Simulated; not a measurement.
Reactions of CH5AlF2Si, SMILES `[CH3][Al]([F])[SiH2]F`.

Isolated molecules relaxed with PBE0-D4/def2-TZVP; ΔE leaves out vibrations. CBS: MP2 limit from def2 TZ/QZ plus the TZ coupled-cluster correction, frozen cores. This one scheme is used for every species. Elements past krypton have def2 core potentials. For Ge, I, Sc outer-core shells are correlated without core-valence functions, which leaves a few kJ/mol of doubt a bond. Scalar relativity is left out up to krypton. One conformer a species, not always the lowest.

Question: Order these by ΔE at CCSD(T)/CBS, lowest first. (Best estimate.)
A. `[CH3][Al]([F])[SiH2]F` + `CSC=N` → `C[S][Al]([CH3])[F]` + `N=C[SiH2]F`
B. `[CH3][Al]([F])[SiH2]F` + `O[SiH2]N[SiH3]` → `[CH3][Al]([F])[NH][SiH3]` + `O[SiH2][SiH2]F`
C. `[CH3][Al]([F])[SiH2]F` + `COCO` → `[CH3][Al]([F])[CH2]O` + `CO[SiH2]F`
D. `[CH3][Al]([F])[SiH2]F` + HI → `[CH3][Al]([F])[I]` + `F[SiH3]`
E. `[CH3][Al]([F])[SiH2]F` + `OC#[C][GeH3]` → `F[SiH2]C#[C][GeH3]` + `[CH3][Al]([OH])[F]`
F. `[CH3][Al]([F])[SiH2]F` + `[OH][Sc]([F])[Cl]` → `[CH3][Al]([OH])[SiH2]F` + `[F][Sc]([F])[Cl]`
G. `[CH3][Al]([F])[SiH2]F` + `N[SiH2]O[SiH](N)F` → `[CH3][AlH][SiH2]F` + `N[Si@@H](F)O[Si@@H](N)F`

Answer: E (-3.03 eV), D (-1.74 eV), C (-1.33 eV), A (-1.13 eV), B (-0.24 eV), F (+0.08 eV), G (+0.37 eV).

Largest T1 diagnostic: 0.016, for `[F][Sc]([F])[Cl]`.

Wall times of runs on species here (2 to 13 atoms): PBE0-D4/def2-TZVP relaxation (22 runs), 2 s to 2.2 min each on 2 to 4 threads, plus one NVIDIA H100 GPU for 2 of the runs; PBE0-D4/def2-TZVP vibrational analysis (14 runs), 3.6 s to 9 min each on 2 to 4 threads. They ran on various AMD EPYC, Arm Neoverse and Intel Xeon processors (where recorded). Some hosts and some GPUs were shared, so the times are rough. The program was a development build.
